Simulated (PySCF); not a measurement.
CrO₃, SMILES [O]=[Cr](=[O])=[O], multiplicity 1. Heavy atoms are numbered as in [Cr:1](=[O:2])(=[O:3])=[O:4].

The structure is a stationary point at PBE0-D3(BJ)/def2-SVP. The multiplicity is an assumed one; other spin states were not compared. The isomer is the one that the SMILES or the coordinates give; other isomers of the formula were not compared.

Method: M06-2X/def2-TZVPD run with PySCF.

ESP charges are fitted to the potential on shells at 1.4 to 2.0 van der Waals radii. Atomic charges (e), one atom of each kind:

```csv
atom,ESP fit,meta-Löwdin,IAO
Cr1,1.58,1.49,1.59
O2,-0.53,-0.50,-0.53
```
